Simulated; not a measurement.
F3H3O3Si2 (`O[SiH](O)O[Si](F)(F)F`). Total charge 0; spin multiplicity 1.

| atom | x (Å) | y (Å) | z (Å) |
| --- | --- | --- | --- |
| O1 | 1.319 | 0.474 | 1.929 |
| Si2 | 0.924 | -0.445 | 0.648 |
| O3 | -0.253 | -1.533 | 0.957 |
| O4 | 0.298 | 0.470 | -0.555 |
| Si5 | -0.930 | 0.734 | -1.532 |
| F6 | -0.580 | 1.915 | -2.504 |
| F7 | -1.270 | -0.526 | -2.403 |
| F8 | -2.221 | 1.137 | -0.732 |
| H9 | 0.645 | 1.015 | 2.345 |
| H10 | 2.182 | -1.058 | 0.201 |
| H11 | -0.114 | -2.183 | 1.647 |

What are the harmonic wavenumbers in cm⁻¹ at PBE0-D4/def2-TZVP (finite differences of forces, unscaled)? (Best estimate.)

The calculation gave: 17, 31, 46, 204, 213, 222, 258, 300, 326, 362, 371, 412, 441, 624, 770, 784, 844, 864, 900, 952, 979, 1003, 1009, 1181, 2306, 3918, 3934.

Is this a minimum?

Yes, all 27 modes are real.

Give the ideal-gas thermochemistry at 298.15 K and 1 bar (rigid rotor, harmonic oscillator; point group C1, symmetry number 1).

Zero-point energy 139.2 kJ/mol; H(298) − E = 168.7 kJ/mol; entropy 438.1 J/(mol·K), of which translation 172.5, rotation 123.8, vibration 141.8; G(298) − E = 38.1 kJ/mol. Modes under 100 cm⁻¹ are hindered rotations or soft bends, so the harmonic entropy is rough.

And at 400, 500, 600, 800 and 1000 K?


```json
{"T (K)": "400", "H − E (kJ/mol)": "185.3", "S (J/mol/K)": "485.9", "G − E (kJ/mol)": "-9.0"}
{"T (K)": "500", "H − E (kJ/mol)": "203.6", "S (J/mol/K)": "526.6", "G − E (kJ/mol)": "-59.7"}
{"T (K)": "600", "H − E (kJ/mol)": "223.2", "S (J/mol/K)": "562.3", "G − E (kJ/mol)": "-114.2"}
{"T (K)": "800", "H − E (kJ/mol)": "265.0", "S (J/mol/K)": "622.4", "G − E (kJ/mol)": "-232.9"}
{"T (K)": "1000", "H − E (kJ/mol)": "309.1", "S (J/mol/K)": "671.6", "G − E (kJ/mol)": "-362.4"}
```

Wall-clock times of runs on this molecule (11 atoms): PBE0-D4/def2-TZVP relaxation, 15 s; PBE0-D4/def2-TZVP vibrational analysis, 94 s. They ran on one NVIDIA H100 GPU, with 3 threads (processor not recorded). Some GPUs were shared, so the times are rough. The program was a development build.
